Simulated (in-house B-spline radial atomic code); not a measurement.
Radial electron density of Ac²⁺, [Kr] 4d10 4f14 5s2 5p5 5d10 6s2 6p6 7s1 11f1. Level of theory: Dirac-Hartree-Fock, average of configuration, Fermi nucleus of rms radius 5.66974 fm; calculated with a radial B-spline atomic code at the basis-set limit.

Columns: r (bohr), 4πr²n(r) (electrons per bohr), bar.

```
0.000396      5.1 #
0.000526    7.758 ##
0.000699    11.68 ###
0.000928    17.34 #####
 0.00123     25.3 #######
 0.00164     36.5 ##########
 0.00217    50.91 #############
 0.00288    69.05 ##################
 0.00383    90.01 ########################
 0.00509    111.1 #############################
 0.00675    127.8 #################################
 0.00897    135.5 ###################################
  0.0119    131.8 ##################################
  0.0158    122.1 ################################
   0.021    120.3 ###############################
  0.0279    137.8 ####################################
   0.037      164 ###########################################
  0.0492    168.3 ############################################
  0.0653    145.1 ######################################
  0.0867      140 #####################################
   0.115    162.8 ###########################################
   0.153    144.8 ######################################
   0.203    101.2 ##########################
    0.27    110.5 #############################
   0.358    106.9 ############################
   0.475    59.25 ###############
   0.631    36.24 #########
   0.838    27.96 #######
    1.11    15.67 ####
    1.48    9.361 ##
    1.96    5.395 #
    2.61    1.949 #
    3.46   0.6508 
     4.6   0.1982 
     6.1  0.02443 
     8.1   0.0121 
    10.8 0.0003205 
    14.3  0.01189 
      19  0.01396 
    25.2 0.001216 
    33.5  0.00768 
    44.4  0.05059 
      59 0.006722 
    78.3 1.278e-05 
     104 1.983e-10 
     138 1.282e-14
```

On this grid the curve has 6 maxima, near 0.00897, 0.0492, 0.115, 0.27, 19, 44.4 bohr.

The 7s1/2 radial function P(r) = rR(r), positive near the nucleus, with its small component Q(r) (sign convention: Q ≈ (P' + κP/r)/2c):

```json
{"r (bohr)": "0.000225", "P": "0.008759", "Q": "-0.002849"}
{"r (bohr)": "0.000396", "P": "0.01339", "Q": "-0.004737"}
{"r (bohr)": "0.000699", "P": "0.02007", "Q": "-0.007409"}
{"r (bohr)": "0.00123", "P": "0.02916", "Q": "-0.01112"}
{"r (bohr)": "0.00217", "P": "0.04038", "Q": "-0.01608"}
{"r (bohr)": "0.00383", "P": "0.05087", "Q": "-0.0219"}
{"r (bohr)": "0.00675", "P": "0.05232", "Q": "-0.02677"}
{"r (bohr)": "0.0119", "P": "0.0291", "Q": "-0.0264"}
{"r (bohr)": "0.021", "P": "-0.02975", "Q": "-0.0149"}
{"r (bohr)": "0.037", "P": "-0.08106", "Q": "0.00624"}
{"r (bohr)": "0.0653", "P": "-0.005766", "Q": "0.01515"}
{"r (bohr)": "0.115", "P": "0.1148", "Q": "-0.004107"}
{"r (bohr)": "0.203", "P": "-0.08802", "Q": "-0.007062"}
{"r (bohr)": "0.358", "P": "-0.03935", "Q": "0.007855"}
{"r (bohr)": "0.631", "P": "0.2124", "Q": "-0.003717"}
{"r (bohr)": "1.11", "P": "-0.3245", "Q": "-0.0008772"}
{"r (bohr)": "1.96", "P": "0.1099", "Q": "0.00296"}
{"r (bohr)": "3.46", "P": "0.6495", "Q": "-0.001008"}
{"r (bohr)": "6.1", "P": "0.1547", "Q": "-0.0005327"}
{"r (bohr)": "10.8", "P": "0.001842", "Q": "-7.655e-06"}
```

Timing: the run behind this needed 6.9 s of wall time on one thread (processor not recorded).
